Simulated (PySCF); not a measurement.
Molecule: SMILES C/N=C/[SiH3], C$_{2}$H$_{7}$NSi.

Geometry (Å), atoms numbered from 1 in this order:
```xyz
11

C    -2.033   -0.083    0.090
N    -0.670    0.068    0.488
C     0.265   -0.058   -0.343
Si    2.061    0.145    0.198
H    -2.562    0.841    0.330
H    -2.476   -0.880    0.688
H    -2.158   -0.312   -0.979
H     0.050   -0.289   -1.403
H     2.119    0.436    1.624
H     2.766   -1.100   -0.124
H     2.645    1.232   -0.595
```

Frames of a GFN2-xTB Langevin trajectory at 200 K; GIAO PBE0/pcSseg-1 shieldings in PySCF 2.14, gas phase, non-relativistic; equivalent atoms averaged within each frame.

Shifts are taken against calculated references (same method and geometry level): TMS for 13C (186.93 ppm), 29Si (349.16 ppm), 1H (31.72 ppm); 15N (267.73 ppm) against NH3. The references are static minima.

How do the shifts (ppm) fluctuate along the trajectory?

Answers


```tsv
time (fs)	C3	C1	N2	Si4	H8	H9/H10/H11	H5/H6/H7
optimised geometry	174.5	58.2	453.2	-76.0	8.71	4.14	3.83
250	182.0	60.7	432.9	-78.6	9.52	4.02	3.82
425	174.8	60.0	431.7	-76.7	8.51	4.19	3.95
625	180.8	53.4	452.2	-78.8	9.00	4.46	3.81
800	182.7	53.7	466.4	-78.9	9.33	4.28	3.70
1000	177.1	61.7	465.6	-89.2	8.97	4.31	4.29
mean of frames	179.5	57.9	449.8	-80.4	9.06	4.25	3.91
standard deviation	3.4	4.0	16.9	5.0	0.39	0.16	0.23
```

5 frames give an uncertainty of the mean of about the standard deviation over 2.2 at best, since frames this close in time may not be independent; classical motion lacks zero-point vibration, and the reference would need the same averaging.

Run times: 6 timed runs behind this (PBE0/pcSseg-1 NMR shielding; inputs of 11 atoms) took 5 to 8.3 s of wall time each (median 5 s), on one thread of Arm Neoverse V1 (where recorded). Some hosts were shared with other jobs.
